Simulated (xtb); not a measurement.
In(Cl)(OH)(OMe) (CH4ClInO2), SMILES [OH][In]([Cl])[O]C. All values are semi-empirical tight-binding results from xtb (GFN2-xTB unless named), good for trends rather than for accurate numbers. Geometry: GFN2-xTB. The structure was generated by enumeration; whether it is a known compound was not checked. Other conformers were not sampled.

Optimised geometry:

```xyz
9

In    -0.0398     0.0485     0.0859
Cl     0.7166     2.2155     0.0740
O     -1.1825    -0.5590     1.5581
H     -1.3681     0.1425     2.1810
O      0.4103    -1.3825    -1.2323
C     -0.2461    -2.6255    -1.1423
H     -1.2163    -2.5991    -1.6500
H      0.4032    -3.3496    -1.6440
H     -0.3951    -2.9489    -0.1066
```
Charge 0, spin multiplicity 1.

For metal compounds this method's bond lengths and energies can be far off.

Computed properties:
```yaml
orbital_gap: 2.55 eV
zero_point_energy: 32.4 kcal/mol
G − E(el) at 298.15 K (modified RRHO): 10.0 kcal/mol
```

Computed atomic charges and the Wiberg bond orders between heavy atoms:
charges (e) In1 0.35, Cl2 -0.09, O3 -0.48, H4 0.32, O5 -0.33, C6 0.04, H7 0.05, H8 0.07, H9 0.08. Bond orders In1–Cl2 1.03, In1–O3 0.98, In1–O5 0.92, O5–C6 1.00.
